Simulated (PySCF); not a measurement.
## Spin-rotation constants: `[BH3-][PH+](C)C`, C2H10BP

Molfile (atoms numbered from 1):
```
C2H10BP
     RDKit          3D

 14 13  0  0  0  0  0  0  0  0999 V2000
   -1.5821   -1.0895    0.1212 B   0  0  0  0  0  0  0  0  0  0  0  0
   -0.0830   -0.0468   -0.4516 P   0  0  0  0  0  0  0  0  0  0  0  0
   -0.0605    1.6883    0.1360 C   0  0  0  0  0  0  0  0  0  0  0  0
    1.5710   -0.6617    0.0433 C   0  0  0  0  0  0  0  0  0  0  0  0
   -1.4786   -1.0661    1.3127 H   0  0  0  0  0  0  0  0  0  0  0  0
   -2.5478   -0.5190   -0.2789 H   0  0  0  0  0  0  0  0  0  0  0  0
   -1.4353   -2.1746   -0.3451 H   0  0  0  0  0  0  0  0  0  0  0  0
    0.1562    0.1711   -1.8110 H   0  0  0  0  0  0  0  0  0  0  0  0
    0.8456    2.2086   -0.1691 H   0  0  0  0  0  0  0  0  0  0  0  0
   -0.9327    2.2042   -0.2613 H   0  0  0  0  0  0  0  0  0  0  0  0
   -0.1322    1.6816    1.2232 H   0  0  0  0  0  0  0  0  0  0  0  0
    1.5790   -0.7843    1.1260 H   0  0  0  0  0  0  0  0  0  0  0  0
    1.7369   -1.6356   -0.4138 H   0  0  0  0  0  0  0  0  0  0  0  0
    2.3630    0.0234   -0.2538 H   0  0  0  0  0  0  0  0  0  0  0  0
  1  2  1  0
  2  3  1  0
  2  4  1  0
  1  5  1  0
  1  6  1  0
  1  7  1  0
  2  8  1  0
  3  9  1  0
  3 10  1  0
  3 11  1  0
  4 12  1  0
  4 13  1  0
  4 14  1  0
M  CHG  2   1  -1   2   1
M  END
```

The calculation used PySCF 2.14.0, GIAO CAM-B3LYP/pcSseg-1 magnetisability, rotational g tensor and spin-rotation constants, non-relativistic, gas phase. Geometry: GFN2-xTB.

Question: Give the nuclear spin-rotation constants along the inertial axes (H = +C I·J) beside the isotropic shieldings.

Answer: Rotational constants 6.0232, 5.0958, 3.2423 GHz. A star marks the isotopologue with that one atom substituted, in its own axes.
```tsv
atom	isotope	Caa (kHz)	Cbb (kHz)	Ccc (kHz)	mean (kHz)	σ (ppm)
B1	11B	0.688	0.566	0.357	0.537	147.5
P2	31P	8.077	8.020	5.061	7.053	355.7
H5	1H	-0.551	-0.547	0.044	-0.351	31.2
H6	1H	-0.396	-0.130	-0.293	-0.273	31.0
H7	1H	-0.415	-0.113	-0.293	-0.274	31.0
H8	1H	-0.592	-0.539	0.157	-0.325	27.2
H9	1H	0.041	-0.565	-0.355	-0.293	30.6
H10	1H	-0.594	-0.073	-0.313	-0.327	30.4
H11	1H	-0.746	-0.550	0.064	-0.411	30.5
H12	1H	-0.742	-0.554	0.063	-0.411	30.5
H13	1H	-0.625	-0.046	-0.314	-0.328	30.4
H14	1H	0.037	-0.560	-0.356	-0.293	30.6
C3	13C*	0.749	0.667	0.469	0.628	173.1
```
For the geometry as given, no vibrational averaging.

Question: How do the rotational constants and the g tensor change when H5, H6, H7, H8, H9, H10, H11, H12, H13, H14 are replaced by deuterium?

Answer: Constants 4.4506, 3.8177, 2.5061 GHz; g 0.0043, -0.0133, -0.0090, against 0.0057, -0.0177, -0.0116 before.

Timing: the PySCF run behind this (14 atoms in its input) took 18 s (wall time) on one thread of Arm Neoverse V1, with a peak memory of 0.59 GiB. The host was shared, so the time is rough.
